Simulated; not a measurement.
Reactions of C2H3FOSi (`C#CO[SiH2]F`).

Computed with an electronic-structure code on PBE0-D4/def2-TZVP structures; ΔE is electronic, products minus reactants. CBS: MP2 limit from def2 TZ/QZ plus the TZ coupled-cluster correction, frozen cores. This one scheme is used for every species. Functionals use def2-TZVPP. B3LYP here is the variant with VWN-RPA as its local correlation; programs differ in this. For Ge outer-core shells are correlated without core-valence functions, which leaves a few kJ/mol of doubt a bond. Scalar relativity is left out up to krypton. One conformer a species, not always the lowest.

```csv
reaction,CCSD(T)/CBS(def2) (kJ/mol)
`C#CO[SiH2]F` + `C[SiH2]SS` → `C#CSS[SiH2]C` + `O[SiH2]F`,-74
`C#CO[SiH2]F` + `N[SiH2][SiH3]` → `F[SiH2]N[SiH2][SiH3]` + `C#CO`,24
`C#CO[SiH2]F` + `O=[CH][GeH2][SiH3]` → `F[SiH2][GeH2][SiH3]` + `C#COC=O`,59
`C#CO[SiH2]F` + `N[SiH](F)F` → `F[SiH2]N[SiH](F)F` + `C#CO`,?
`C#CO[SiH2]F` + HCl → `F[SiH2]Cl` + `C#CO`,3
`C#CO[SiH2]F` + `BC(=C)O` → `BC(=C)O[SiH2]F` + `C#CO`,7
`C#CO[SiH2]F` + H₂O → `C#CO` + `O[SiH2]F`,?
`C#CO[SiH2]F` + H₂ → `F[SiH3]` + `C#CO`,89
```

Problem. Fill in the missing values. (Estimate.)

Solution. The calculation gave: `C#CO[SiH2]F` + `N[SiH](F)F` → `F[SiH2]N[SiH](F)F` + `C#CO`: +29.5 kJ/mol; `C#CO[SiH2]F` + H₂O → `C#CO` + `O[SiH2]F`: -3.6 kJ/mol.

Largest T1 diagnostic: 0.016, for `C#COC=O`.

Wall-clock times of runs on species here: PBE0-D4/def2-TZVP relaxation (19 runs), 0.15 s to 2.6 min each. They ran on 2 to 4 threads of various AMD EPYC, Arm Neoverse and Intel Xeon processors (where recorded), plus one NVIDIA H100 GPU for one of the runs. Some shared hosts and GPUs; development build.
